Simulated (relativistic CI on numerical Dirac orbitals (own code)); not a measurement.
Line list: Forbidden lines, Bk LX

These numbers are calculated, not measured: Dirac-Coulomb-Breit CI, KLI orbitals optimised for each configuration, model QED (radiative potential, 1s self-energy scaled to tabulated hydrogen-like ionisation energies), unscaled Slater integrals (own radial code, finite nucleus).

Configuration list (outside the closed core [Ar] 3d10): 4s²4p⁶4d², 4s²4p⁶4d4f, 4s²4p⁵4d³, 4s²4p⁵4d²4f, 4s4p⁶4d³, 4s4p⁶4d²4f, 4s²4p⁶4f5s, 4s²4p⁶4d5s, 4s²4p⁶4d5p, 4s²4p⁶4f², 4s²4p⁵4f³, 4s4p⁶4f³, 4s²4p⁶4f5p, 4s²4p⁵4f²5p, 4s4p⁶4f²5p. Double excitations out of closed p, d and f shells are left out; levels of such configurations are missing from the list, as are those of other unlisted configurations, and high levels can miss mixing partners.

```
λ vac (Å)                 Lower                 Upper  Type   A (s⁻¹)  log gf
   37.543     4s²4p⁶4d² ¹G4 [6]   4s²4p⁵4d³ ³H°6 [56]    M2  7.57e+04   -6.68
   39.566     4s²4p⁶4d² ³F4 [7]  4s²4p⁶4d4f ³H°6 [79]    M2  6.84e+04   -6.68
   49.219     4s²4p⁶4d² ³F3 [3]   4s²4p⁵4d³ ³H°6 [23]    E3  4.11e+01   -9.71
   50.909     4s²4p⁶4d² ¹G4 [6]   4s²4p⁵4d³ ³H°6 [23]    M2  3.73e+01   -9.72
   50.909     4s²4p⁶4d² ¹G4 [6]   4s²4p⁵4d³ ³H°6 [23]    E3  4.31e+01   -9.66
   134.47     4s²4p⁶4d² ³P1 [5]     4s²4p⁶4d² ¹S0 [9]    M1  7.40e+06   -4.70
   141.71   4s²4p⁵4d³ ³G°5 [19]   4s²4p⁵4d³ ³H°6 [56]    M1  5.30e+05   -4.68
   142.99   4s²4p⁵4d³ ³H°6 [23]   4s²4p⁵4d³ ³H°6 [56]    M1  1.87e+05   -5.13
   144.16     4s²4p⁶4d² ³F3 [3]     4s²4p⁶4d² ¹D2 [8]    M1  7.57e+05   -4.93
   146.35     4s²4p⁶4d² ³F2 [1]     4s²4p⁶4d² ¹G4 [6]    E2  3.79e+03   -6.96
   146.60     4s²4p⁶4d² ³F2 [1]     4s²4p⁶4d² ³P1 [5]    M1  2.77e+05   -5.57
   147.04  4s²4p⁶4d4f ³H°5 [42]   4s²4p⁵4d³ ³H°6 [87]    M1  6.84e+05   -4.54
   150.76     4s²4p⁶4d² ³F2 [1]     4s²4p⁶4d² ³P2 [4]    M1  1.94e+06   -4.48
   152.86     4s²4p⁶4d² ³F3 [3]     4s²4p⁶4d² ³F4 [7]    M1  4.19e+06   -3.88
   153.97   4s²4p⁵4d³ ⁵G°5 [43]   4s²4p⁵4d³ ³H°6 [87]    M1  1.85e+06   -4.07
   154.76     4s²4p⁶4d² ³P2 [4]     4s²4p⁶4d² ¹D2 [8]    M1  3.38e+06   -4.22
   157.42   4s²4p⁵4d³ ⁵G°6 [45]   4s²4p⁵4d³ ³H°6 [87]    M1  2.86e+06   -3.86
   158.03   4s²4p⁵4d³ ³H°6 [23]   4s²4p⁵4d³ ³I°7 [48]    M1  1.50e+06   -4.07
   159.40     4s²4p⁶4d² ³P1 [5]     4s²4p⁶4d² ¹D2 [8]    M1  1.51e+06   -4.54
   162.39     4s²4p⁶4d² ³F2 [1]     4s²4p⁶4d² ³F3 [3]    M1  4.19e+06   -3.94
   163.91   4s²4p⁵4d³ ¹H°5 [28]   4s²4p⁵4d³ ³H°6 [56]    M1  9.20e+05   -4.32
   166.02   4s²4p⁵4d³ ³G°5 [19]   4s²4p⁵4d³ ⁵G°6 [45]    M1  8.06e+05   -4.36
   167.04  4s²4p⁶4d4f ³H°5 [42]  4s²4p⁶4d4f ³H°6 [79]    M1  2.09e+06   -3.94
   167.10   4s²4p⁵4d³ ³I°7 [48]   4s²4p⁵4d³ ³H°6 [87]    M1  3.09e+05   -4.77
   167.78   4s²4p⁵4d³ ³H°6 [23]   4s²4p⁵4d³ ⁵G°6 [45]    M1  2.55e+06   -3.85
   168.78   4s²4p⁵4d³ ³G°5 [50]   4s²4p⁵4d³ ³H°6 [87]    M1  1.18e+06   -4.19
   170.44     4s²4p⁶4d² ¹G4 [6]     4s²4p⁶4d² ³F4 [7]    M1  1.26e+06   -4.31
   175.10     4s²4p⁶4d² ³P0 [2]     4s²4p⁶4d² ³P1 [5]    M1  2.19e+06   -4.52
   176.04   4s²4p⁵4d³ ⁵G°5 [43]  4s²4p⁶4d4f ³H°6 [79]    M1  1.55e+05   -5.03
   180.56   4s²4p⁵4d³ ⁵G°6 [45]  4s²4p⁶4d4f ³H°6 [79]    M1  2.53e+05   -4.79
   196.64   4s²4p⁵4d³ ³G°5 [60]   4s²4p⁵4d³ ³H°6 [87]    M1  3.62e+05   -4.56
   197.33   4s²4p⁵4d³ ¹H°5 [28]   4s²4p⁵4d³ ⁵G°6 [45]    M1  6.01e+05   -4.34
   234.12   4s²4p⁵4d³ ³G°5 [60]  4s²4p⁶4d4f ³H°6 [79]    M1  2.31e+05   -4.61
   301.54   4s²4p⁵4d³ ¹H°5 [66]  4s²4p⁶4d4f ³H°6 [79]    M1  1.85e+05   -4.48
   900.58     4s²4p⁶4d² ³F2 [1]     4s²4p⁶4d² ³P0 [2]    E2  1.03e+01   -8.90
   1482.2     4s²4p⁶4d² ³F3 [3]     4s²4p⁶4d² ¹G4 [6]    M1  1.56e+03   -5.34
```

Terms are leading LS components. Brackets give the number of a level in order of energy, since labels repeat. The list gives strong lines, with weight on those to low levels, among the lowest 200 of 1718 levels, so that lines to higher ones, which can be the strongest, are missing. Levels whose partners in the same complex of configurations lie outside the list can be far off, and so can their lines. Rates are taken at the computed energies, electric ones in the length gauge.

At this charge energies of transitions that change n are usually good to better than 1 %, and those within a shell (Δn = 0) to a few per cent.

From the table, what is the radiative lifetime of 4s²4p⁶4d4f ³H°6?

The listed rates from this level add up to about 2.99e+06 s⁻¹, 97 % of its decay; with all channels τ = 3.25e-07 s.

LS names give the leading component of a level, which can be under half, so a name can repeat, a term be missing and a line seem to break the LS rules.

The run behind this needed 2.1 s of wall time on one thread of Arm Neoverse N1. The host was shared with other jobs, which can slow a run.
